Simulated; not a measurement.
Spin states of IrH, started linear. Each multiplicity (1, 3, 5) was relaxed separately, from its own PBE0/def2-TZVP with def2 ECPs geometry; that of the singlet:

```xyz
2

Ir    -0.0214     0.0547    -0.7766
H      0.0214    -0.0547     0.7766
```

Charge 0. Energies are electronic, without zero-point terms. Only these multiplicities were tried. The multiplicity alone is fixed; the spatial state is the one that the search reached.

Results with CCSD(T)/def2-TZVP with def2 ECPs (restricted for the singlet, unrestricted otherwise):

| state | ΔE (kcal/mol) | <S²> of the reference | point group | bonding | Hessian |
|---|---|---|---|---|---|
| singlet | 20.3 | 0.00 | C∞v | same bonds | minimum |
| triplet | 0.0 | 2.03 | C∞v | same bonds | minimum |
| quintet | 39.8 | 6.01 | C∞v | same bonds | minimum |

- singlet: Bonds (Å): Ir1–H2 1.540.
- triplet: Bond lengths (Å): Ir1–H2 1.551.
- quintet: Bond lengths (Å): Ir1–H2 1.704.

Frozen orbitals beyond the core potentials: 0. Spin–orbit coupling is left out, which matters for heavy atoms.
singlet: The log notes that the restricted HF determinant, a minimum among restricted ones, is lowered by spin polarisation, as is common in HF with low-lying triplets, stretched bonds or diradicals.
singlet: A triplet lies lower and the symmetry allows degenerate orbitals, so this restricted singlet may rest on one determinant of a state that needs two.
